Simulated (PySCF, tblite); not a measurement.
Isomers of C5H9F3OP2. Level: GFN2-xTB in tblite, geometry and Hessian alike; calculated harmonic values, unscaled, isolated species. This tight-binding method is rough: wavenumbers can miss measured ones by several per cent, in bad cases by 10 to 20. Modes of hydrogen on phosphorus can be 10 to 20 % off. One conformer each.

Electronic energies: PBE0/pcSseg-1 single points on the GFN2-xTB geometries (PySCF, gas phase).

| SMILES | electronic energy, lowest = 0 (kcal/mol) |
| --- | --- |
| O=P1(C(F)(F)F)CCPCC1 | 0.0 |
| OCCC/P=P\CC(F)(F)F | 26.1 |
| O=[PH]1CCP(C(F)(F)F)CC1 | 1.3 |

Problem. How do GFN2-xTB zero-point energies change the relative energies?

Solution. 
| SMILES | ZPE (kcal/mol) | of it from modes above 1550 cm⁻¹ | electronic (kcal/mol) | with ZPE, lowest = 0 (kcal/mol) | lowest mode (cm⁻¹) | rings |
| --- | --- | --- | --- | --- | --- | --- |
| O=P1(C(F)(F)F)CCPCC1 | 86.1 | 36.8 | 0.0 | 0.0 | 31 | 1 |
| O=[PH]1CCP(C(F)(F)F)CC1 | 86.3 | 36.9 | 1.3 | 1.5 | 38 | 1 |
| OCCC/P=P\CC(F)(F)F | 87.6 | 38.9 | 26.1 | 27.7 | 31 | 0 |

The zero-point energies span 1.5 kcal/mol, from `O=P1(C(F)(F)F)CCPCC1` to `OCCC/P=P\CC(F)(F)F`. The order is unchanged.

Problem. And how do the electronic energies of GFN2-xTB itself compare?

Solution. `O=P1(C(F)(F)F)CCPCC1` 2.6; `O=[PH]1CCP(C(F)(F)F)CC1` 0.0; `OCCC/P=P\CC(F)(F)F` 49.0 kcal/mol, lowest = 0. Against the energies above, taken from the same isomer `O=P1(C(F)(F)F)CCPCC1`, the largest difference is 20.3 kcal/mol.

Problem. What do entropy and thermal enthalpy add at 298.15 K and 1 bar (rigid rotor, harmonic oscillator, one conformer each)?

Solution. 
```tsv
SMILES	point group	symmetry number	S (cal/(mol K))	H − H(0) (kcal/mol)	ZPE + H − H(0) − TS (kcal/mol)
O=P1(C(F)(F)F)CCPCC1	Cs	1	109.2	8.18	61.7
O=[PH]1CCP(C(F)(F)F)CC1	Cs	1	108.6	8.10	62.0
OCCC/P=P\CC(F)(F)F	C1	1	118.2	8.88	61.3
```

Wall-clock times with 20 atoms in the input, where recorded: PBE0/pcSseg-1 NMR shielding in PySCF (3 runs), 59 to 73 s each. They ran on one thread of Arm Neoverse V1 (where recorded). Some hosts were shared with other jobs, which can slow a run.
